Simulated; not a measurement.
Species: Ra+. Configuration: [Hg] 6p5 7s1 6d1 (not the ground configuration).

All-electron calculation, scalar-relativistic Kohn-Sham, XLYP, spin-unpolarised, spherical densities, point nucleus. Program: a radial shooting solver on a logarithmic mesh with Libxc functionals.

Energy parts (hartree):
total: -24975.9332
kinetic: 28900.7138
electron-nucleus: -62811.9770
Hartree: 9373.6828
exchange-correlation: -438.3528

Orbitals (lengths in bohr, moments of r in powers of bohr; r(max) is where P^2 peaks; r(90%) holds 90 % of the orbital's charge):
| orbital | occ. | eigenvalue (hartree) | <r^2> | r(90%) | r(max) | <r> |
|---|---|---|---|---|---|---|
| 1s | 2 | -3831.787 | 0.0002957 | 0.0268 | 0.008770 | 0.01455 |
| 2s | 2 | -704.4554 | 0.004445 | 0.0954 | 0.05161 | 0.06115 |
| 2p | 6 | -593.3080 | 0.003896 | 0.0922 | 0.04363 | 0.05639 |
| 3s | 2 | -174.9773 | 0.02850 | 0.232 | 0.1458 | 0.1578 |
| 3p | 6 | -143.7708 | 0.03012 | 0.241 | 0.1476 | 0.1611 |
| 3d | 10 | -114.9115 | 0.02501 | 0.226 | 0.1204 | 0.1463 |
| 4s | 2 | -43.16262 | 0.1333 | 0.492 | 0.3257 | 0.3438 |
| 4p | 6 | -32.95779 | 0.1543 | 0.533 | 0.3463 | 0.3687 |
| 4d | 10 | -22.08489 | 0.1700 | 0.569 | 0.3502 | 0.3843 |
| 4f | 14 | -10.33288 | 0.1772 | 0.605 | 0.3079 | 0.3877 |
| 5s | 2 | -9.22915 | 0.5975 | 1.03 | 0.6882 | 0.7311 |
| 5p | 6 | -6.18176 | 0.7647 | 1.18 | 0.7650 | 0.8253 |
| 5d | 10 | -2.85631 | 1.126 | 1.46 | 0.8809 | 0.9943 |
| 6s | 2 | -1.57849 | 3.067 | 2.36 | 1.509 | 1.657 |
| 6p | 5 | -0.88274 | 4.723 | 2.96 | 1.813 | 2.049 |
| 7s | 1 | -0.30876 | 19.14 | 5.94 | 3.698 | 4.138 |
| 6d | 1 | -0.26017 | 13.06 | 5.11 | 2.719 | 3.360 |

The highest occupied level is 6d at -7.079 eV. Summed over all electrons, <r^2> = 84.89 bohr^2, which gives a Langevin (diamagnetic) susceptibility term of -67.2 x 10^-6 cm^3/mol.

Run time: the run behind this needed 0.18 s of wall time on one thread (processor not recorded).
